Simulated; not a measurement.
Reactions of `C[SiH2][SiH](F)F`.

Calculated with an electronic-structure code (gas phase, PBE0-D4/def2-TZVP geometries, no zero-point term in ΔE). CBS: MP2 limit from def2 TZ/QZ plus the TZ coupled-cluster correction, frozen cores. This one scheme is used for every species. Functionals use def2-TZVPP. Each species was taken in one conformer, which may not be the lowest.

| reaction | CCSD(T)/CBS(def2) (kJ/mol) |
| --- | --- |
| `C[SiH2][SiH](F)F` + `O[SiH2]O` → `C[SiH2][SiH](O)O` + `F[SiH2]F` | 4 |
| `C[SiH2][SiH](F)F` + `O[SiH](O)O` → `O[SiH](O)O[SiH](F)F` + `C[SiH3]` | -155 |
| `C[SiH2][SiH](F)F` + `C#CC` → `CC#C[SiH2]C` + `F[SiH2]F` | ? |
| `C[SiH2][SiH](F)F` + NH₃ → `N[SiH](F)F` + `C[SiH3]` | -89 |

(1) Fill in the missing values. (Best estimate.)

Largest T1 diagnostic: 0.012, for `C[SiH2][SiH](F)F`.

Answers

(1) Computed: `C[SiH2][SiH](F)F` + `C#CC` → `CC#C[SiH2]C` + `F[SiH2]F`: -55.5 kJ/mol.

Wall times of runs on species here: PBE0-D4/def2-TZVP vibrational analysis (9 runs), 4.1 s to 1.8 min each. They ran on 2 to 4 threads of various AMD EPYC and Arm Neoverse processors (where recorded), plus one NVIDIA H100 GPU for one of the runs. Some shared hosts and GPUs; development build.
